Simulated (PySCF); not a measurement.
Lowest empty level (eV) of eight compounds of closed-shell metals: PBE beside CAM-B3LYP, computed with PySCF for isolated molecules in the bases named; differences from unrounded values. The eight are the first of their class met in an unordered collection, after screening for sound electronic states; none was chosen by its value. Each molecule has one DFT geometry for both levels.

```csv
molecule,basis,CAM-B3LYP
"Al(OH)3(SH2) (AlH5O3S), SMILES S.[OH][Al]([OH])[OH] (of its parts, which are bonded in the computed structure), neutral, multiplicity 1",def2-TZVP,0.93
"C₂H₈AlP, SMILES [CH3][Al]([CH3])[PH2]",def2-TZVP,0.14
"GaFClBr, SMILES [F][Ga]([Cl])[Br]",def2-TZVPD,-1.39
"Al(H)(Cl)(NMe2) (C2H7AlClN), SMILES [Cl][AlH][N](C)C",def2-TZVP,0.31
"Mg(Br)(OSiH3) (BrH3MgOSi), SMILES [SiH3][O][Mg][Br]",def2-TZVP,-1.04
"CH2AlF3O, SMILES [OH][AlH][C](F)(F)F",def2-TZVP,-0.54
"Al2(mu-NH2)2(H)4 (Al₂H₈N₂), SMILES [NH2][AlH2].[NH2][AlH2] (of the two monomers; the molecule is their bridged dimer), neutral, multiplicity 1",def2-TZVP,0.56
"Al(F)(OH)(OEt) (C2H6AlFO2), SMILES [OH][Al]([F])[O]CC",def2-TZVP,0.13
```

Problem. Estimate the PBE values and say how PBE differs from CAM-B3LYP over the set. (An estimate is asked for; the answer gives what the named calculation found.)

Solution. 
```
molecule                                                                                                                                          PBE  difference
----------------------------------------------------------------------------------------------------------------------------------------------  -----  ----------
Al(OH)3(SH2) (AlH5O3S), SMILES S.[OH][Al]([OH])[OH] (of its parts, which are bonded in the computed structure), neutral, multiplicity 1         -1.19       -2.12
C₂H₈AlP, SMILES [CH3][Al]([CH3])[PH2]                                                                                                           -1.56       -1.70
GaFClBr, SMILES [F][Ga]([Cl])[Br]                                                                                                               -3.18       -1.79
Al(H)(Cl)(NMe2) (C2H7AlClN), SMILES [Cl][AlH][N](C)C                                                                                            -1.36       -1.67
Mg(Br)(OSiH3) (BrH3MgOSi), SMILES [SiH3][O][Mg][Br]                                                                                             -2.53       -1.49
CH2AlF3O, SMILES [OH][AlH][C](F)(F)F                                                                                                            -2.18       -1.64
Al2(mu-NH2)2(H)4 (Al₂H₈N₂), SMILES [NH2][AlH2].[NH2][AlH2] (of the two monomers; the molecule is their bridged dimer), neutral, multiplicity 1  -1.02       -1.58
Al(F)(OH)(OEt) (C2H6AlFO2), SMILES [OH][Al]([F])[O]CC                                                                                           -1.60       -1.73
```
PBE lies below CAM-B3LYP in 8 and above it in 0 of the eight; the mean signed difference is -1.71 and the largest -2.12 eV.
